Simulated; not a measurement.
Results of a calculation; reference values are marked as such.
Task: These are the eigenvalues of the occupied orbitals of an atom or ion with whole-number occupations (hartree). Level of theory: scalar-relativistic Kohn-Sham, SCAN, spin-polarised, spherical densities, finite nucleus; meta-GGA in the generalised Kohn-Sham scheme; Fermi nuclear charge, rms radius of each element as measured or else 0.836 A^(1/3) + 0.57 fm (a radial shooting solver on a logarithmic mesh with Libxc functionals).

orbital  eigenvalue
1s down   -4043.911
1s up     -4043.911
2s up     -751.4658
2s down   -751.4654
2p up     -629.1472
2p down   -629.1468
3s up     -189.1458
3s down   -189.1434
3p up     -154.8363
3p down   -154.8336
3d up     -123.8913
3d down   -123.8887
4s up     -48.07985
4s down   -48.07727
4p up     -36.81621
4p down   -36.81381
4d up     -25.05699
4d down   -25.05409
4f up     -12.51354
4f down   -12.50931
5s up     -10.85138
5s down   -10.84309
5p up      -7.43436
5p down    -7.42181
5d up      -3.71620
5d down    -3.69428
6s up      -2.08842
6s down    -2.07322
6p up      -1.27332
6p down    -1.25269
6d up      -0.51590
5f up      -0.50806

Which element is it, and in what charge state? The configuration may be excited. Open shells, if any, are filled with parallel spins first.

Result: Z = 90, thorium, charge +2: Th2+ in [Rn] 5f1 6d1. The list shows which subshells hold electrons but not how many an open one holds; the 1s level, -4043.9 hartree, gives Z - s = 89.9 by -(Z - s)^2/2, which with screening and relativity narrows Z to a few neighbours, and the depths of the outer levels then fix element, charge and occupations together.

Cost: the run behind this needed 0.34 s (wall time) on one thread (processor not recorded).
